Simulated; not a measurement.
`O[SiH2]C[SiH2]F` + `[SiH3]N[SiH3]` → `F[SiH2]N([SiH3])[SiH3]` + `C[SiH2]O`  (ligand exchange at the Si–C bond)

Isolated molecules relaxed with PBE0-D4/def2-TZVP; ΔE leaves out vibrations. CCSD(T)/CBS adds triple-zeta CCSD(T) − MP2 to the extrapolated MP2 energy (def2 sets, frozen cores). This one scheme is used for every species. Functionals use def2-TZVPP. One conformer a species, not always the lowest.

```csv
level,ΔE (kJ/mol),difference from CCSD(T)/CBS
PBE-D4,-63.4,6.4
PBE0-D4,-64.9,4.9
ωB97X-V,-66.9,2.9
PBE,-59.7,10.1
PBE0,-61.7,8.1
MP2/def2-TZVPP,-71.9,-2.1
SCS-MP2/def2-TZVPP,-71.6,-1.8
CCSD/def2-TZVPP,-69.5,0.3
MP2/def2-QZVPP,-72.0,-2.2
CCSD/CBS(def2),-69.1,0.7
CCSD(T)/CBS,-69.8,0
```

Largest T1 diagnostic among the species: 0.012.

The D4 term adds −6.0 kJ/mol with B3LYP and −3.2 kJ/mol with PBE0; it sums over pairs of atoms, weighted by their polarisabilities, and B3LYP, whose exchange is more repulsive, gets the larger term.

CCSD(T)/CBS has its own doubt, a few kJ/mol and more with outer-core shells, so smaller differences from it don't rank the levels.

B3LYP here is the variant with VWN-RPA as its local correlation; programs differ in this.

Wall-clock times of runs on species here (9 to 13 atoms): PBE-D4/def2-TZVPP single point (4 runs), 2.8 to 4.2 s each; PBE0-D4/def2-TZVP vibrational analysis (3 runs), 2.1 to 3.6 min each. They ran on 2 to 4 threads of Arm Neoverse V1 or Arm Neoverse V2 (where recorded). Some hosts were shared with other jobs. The program was a development build.
